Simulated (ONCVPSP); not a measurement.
**Building the ONCV potential for Ir (Z = 77) (PBE, scalar-relativistic).**

iridium, optimised norm-conserving Vanderbilt (ONCV), made with ONCVPSP 4.0.1 (PBE, scalar-relativistic). Core [Xe], reference 4f13.5 5d7.5 6s2. Waves: 6s: rc 2.60 bohr, ncon 3, nbas 5, qcut 2.9 1/bohr, 2 projectors, debl 0.6 Ha; p scattering state at 0.11 Ha: rc 2.00 bohr, ncon 3, nbas 7, qcut 4.6 1/bohr, 2 projectors, debl 1.1 Ha; 5d: rc 2.00 bohr, ncon 5, nbas 9, qcut 6.9 1/bohr, 2 projectors, debl 3.7 Ha; 4f: rc 0.70 bohr, ncon 3, nbas 8, qcut 27.9 1/bohr, local. Local part: the f channel. Core correction: Teter function, fcfact 3.25, rcfact 1.8.

All-electron outer shells of the reference configuration (PBE, scalar-relativistic, ld1.x):

```json
{"shell": "4f", "level (eV)": "-67.40", "outermost node (bohr)": "–", "outermost maximum (bohr)": "0.39"}
{"shell": "5p", "level (eV)": "-56.14", "outermost node (bohr)": "0.54", "outermost maximum (bohr)": "0.99"}
{"shell": "5d", "level (eV)": "-7.66", "outermost node (bohr)": "0.58", "outermost maximum (bohr)": "1.28"}
{"shell": "6s", "level (eV)": "-6.35", "outermost node (bohr)": "1.16", "outermost maximum (bohr)": "2.38"}
```

Task: Does the generator finish with these settings?

Result: No. ONCVPSP 4.0.1 stopped with "test_data: must have ncon+3 <= nbas <= ncon+5, l= 0": the input breaks a rule of the program on the basis size: nbas must lie between ncon + 3 and ncon + 5.

The ONCVPSP run behind this lasted 0.01 s of wall time on one thread (processor not recorded).
